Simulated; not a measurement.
Spin polarisation of the 6d1 shell in neutral actinium. Start: [Rn] 6d(up 0.5, down 0.5) 7s2; electrons of 6d are moved from spin down to spin up, other shells keep equal spins. Method: non-relativistic Kohn-Sham, PBE, spin-polarised, spherical densities, point nucleus; computed with a radial shooting solver on a logarithmic mesh with Libxc functionals.

moment (Bohr magnetons)	E - E(0) (eV)	e(6d up) (eV)	e(6d down) (eV)	7s down minus up (eV)	6p down minus up (eV)
0	0.000	-3.646	-3.646	0.000	0.000
0.25	-0.007	-3.702	-3.586	0.062	0.096
0.5	-0.029	-3.756	-3.525	0.125	0.193
0.75	-0.065	-3.807	-3.460	0.187	0.289
1	-0.116	-3.856	-3.394	0.249	0.385

At moment 1 the spin-polarisation energy is -0.116 eV and the 6d exchange splitting 0.462 eV, that is 0.462 eV per Bohr magneton; E = -I m^2/4 would give I = 0.463 eV.

Run times: 5 timed runs behind this needed 0.23 s of wall time each, on one thread (processor not recorded).
